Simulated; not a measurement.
Cu(C2H4)Me (C₃H₇Cu), relaxed as a singlet with RKS PBE-D4/def2-SVP, starting from the GFN2-xTB geometry. Force threshold 0.02 eV/Å.

Start:

Cartesian coordinates in Å:
```
Cu 0.2682 0.3361 0.5335
C -1.4755 1.1005 0.2631
C -1.2187 0.0910 -0.6662
H -2.1754 0.8981 1.0739
H -1.4560 2.1368 -0.0740
H -0.8969 0.3234 -1.6669
H -1.6095 -0.9025 -0.5319
C 1.8712 -0.8185 0.2893
H 2.4030 -0.6776 -0.6563
H 1.6867 -1.8943 0.3598
H 2.6030 -0.5929 1.0758
```

```tsv
step	energy (eV)	largest force component (eV/Å)	SCF passes
1	-47845.0908	2.240	28
2	-47845.3305	1.596	33
3	-47845.4976	0.428	38
4	-47845.5293	0.448	38
5	-47845.5663	0.342	32
6	-47845.5717	0.081	32
7	-47845.5727	0.047	32
8	-47845.5729	0.014	33
```

Force components are those of the run's own axes.

End:

```xyz
11

Cu    0.2719   -0.1012    0.0609
C    -1.4561    1.0583    0.2293
C    -1.5935    0.1691   -0.8162
H    -1.8527    0.8312    1.2336
H    -1.1180    2.0952    0.0618
H    -1.3720    0.4654   -1.8558
H    -2.1067   -0.7988   -0.6839
C     2.0262   -0.8202    0.3831
H     2.7173   -0.6435   -0.4692
H     2.0009   -1.9143    0.5782
H     2.4828   -0.3413    1.2783
```

By distances, no bond broke or formed. The bond that changes most is Cu1–C2, from 1.92 to 2.09 Å (atoms count from 1).

No frequencies were taken in this run, so the end may be a saddle point.

Run time 13 s (4 threads of Arm Neoverse V1 on a shared host).
